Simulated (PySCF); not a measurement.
The numbers below are computed, except where a source is named.
**C3H9Ga(+)**

C3H9Ga(+) is a small molecule, charge +1, doublet. The structure, one conformer, was relaxed in the gas phase by PBE0-D3(BJ)/def2-SVP. No frequency run checks that it is a minimum.

SMILES: [CH3][Ga]([CH3])[CH3] (charge +1)

Coordinates in Å:
```
Ga1    -0.239   -0.099    0.403
C2      0.460   -1.793    1.001
C3      0.952    0.322   -1.586
C4     -1.343    1.480    0.467
H5     -0.392   -2.442    1.261
H6      1.081   -2.288    0.242
H7      1.063   -1.618    1.908
H8      1.668    1.011   -1.118
H9      1.305   -0.681   -1.846
H10     0.142    0.759   -2.179
H11    -2.152    1.392   -0.274
H12    -0.754    2.384    0.253
H13    -1.782    1.556    1.475
```

EPR values by unrestricted B3LYP, IGLO-III on C, def2-TZVP-core on Ga, pcH-1 on H (-core: s and p functions uncontracted, three tight s functions added).

**Question.** Predict g and the largest hyperfine couplings. Where does the spin sit?

**Answer.** g = 1.9900, 2.0030, 2.0206. The spin sits on C3 (83 %, bonded to 1 Ga + 3 H) by Mulliken populations.
| atom | isotope | isotropic (MHz) | dipolar, principal values (MHz) |
| --- | --- | --- | --- |
| Ga1 | 69Ga | -219.5 | -59.7, -51.7, 111.4 |
| C3 | 13C | 67.0 | -64.6, -64.6, 129.2 |
| H9 | 1H | -31.4 | -31.0, -2.1, 33.1 |
| H10 | 1H | -30.4 | -31.0, -2.1, 33.1 |
| H8 | 1H | -27.3 | -31.1, -2.0, 33.0 |
| H13 | 1H | 39.0 | -3.9, -0.8, 4.7 |

**Question.** How do the isotropic couplings move with BHandHLYP?

**Answer.** Ga1 -219.5 to -316.7 MHz, C3 67.0 to 80.6 MHz, H9 -31.4 to -38.4 MHz, H10 -30.4 to -37.5 MHz.

Hyperfine couplings lack scalar relativity, which matters from Cu on.

Of two timed runs behind this (inputs of 13 atoms), the shorter took 2.2 min of wall time and the longer 2.3 min, on one thread of Arm Neoverse V1. The hosts were shared, so the times are rough.
